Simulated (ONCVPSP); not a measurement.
**Pseudopotential generation for potassium (K): ONCV, LDA (Perdew-Wang 92), scalar-relativistic.**

The input file (ONCVPSP 4.0.1):

```
# ATOM AND REFERENCE CONFIGURATION
# atsym  z   nc   nv     iexc    psfile
  K 19.00    4    2  -001012      upf
#
#   n    l    f
    1    0    2.00
    2    0    2.00
    2    1    6.00
    3    0    2.00
    3    1    6.00
    4    0    0.75
#
# PSEUDOPOTENTIAL AND OPTIMIZATION
# lmax
    3
#
#   l,   rc,      ep,       ncon, nbas, qcut
    0    3.75    0.00    3    7    1.50
    1    0.40    0.00    3    6   24.00
    2    3.80    0.26    5    9    2.90
    3    3.70    0.29    3    7    3.30
#
# LOCAL POTENTIAL
# lloc, lpopt,  rc(5),   dvloc0
    4    5    0.30    0.00
#
# VANDERBILT-KLEINMAN-BYLANDER PROJECTORs
# l, nproj, debl
    0    2    2.40
    1    2    3.90
    2    1    2.60
    3    2    2.20
#
# MODEL CORE CHARGE
# icmod, fcfact, rcfact
    3    3.25    1.10
#
# LOG DERIVATIVE ANALYSIS
# epsh1, epsh2, depsh
   -2.00    5.00    0.02
#
# OUTPUT GRID
# rlmax, drl
    6.00    0.01
#
# TEST CONFIGURATIONS
# ncnf
    4
# nvcnf
#   n    l    f
    2
    3    1    6.00
    4    0    1.00
#
    2
    3    1    6.00
    4    0    0.00
#
    2
    3    1    6.00
    4    0    0.50
#
    3
    3    1    6.00
    4    0    0.00
    4    1    1.00
#
```

Command:

```bash
oncvpsp.x < K.dat > K.out
```

Output (shortened: citation, most of the input echo, consistency checks and plot data are left out):

```
[... start of the log left out ...]
         0.00100     0.02721        2.31
         0.00010     0.00272        3.52
         0.00001     0.00027        4.43

Calculating optimized projector #   2

 for l=   3

    Fraction of norm inside rc  0.305074
    Optimizing pswf for qcut=   3.30 a_B^-1,  ecut=   5.43 Ha
    Residual kinetic energy error=  9.37D-03 Ha

    Energy error per electron        Cutoff
         Ha          eV             Ha
         0.01000     0.27211        5.64
         0.00100     0.02721       18.30
         0.00010     0.00272       27.46
         0.00001     0.00027       57.46

Construct Vanderbilt / Kleinmman-Bylander projectors

B matrix Hermiticity error, ll=   0
   1   2   -1.6552E-05

  Orthonormal projector coefficients  1.7016E+01  6.2022E-01

B matrix Hermiticity error, ll=   1
   1   2    2.4031E-04

  Orthonormal projector coefficients -4.9640E+01 -1.7515E+01

B matrix Hermiticity error, ll=   3
   1   2   -1.3228E-05

  Orthonormal projector coefficients  5.8399E+00 -5.0870E-01
oncvpsp: lschvkbb ERROR   2   1 100
```

The run stopped because the bound-state solver with the separable projectors failed.

The run took about 3 s on one core of a shared server CPU.
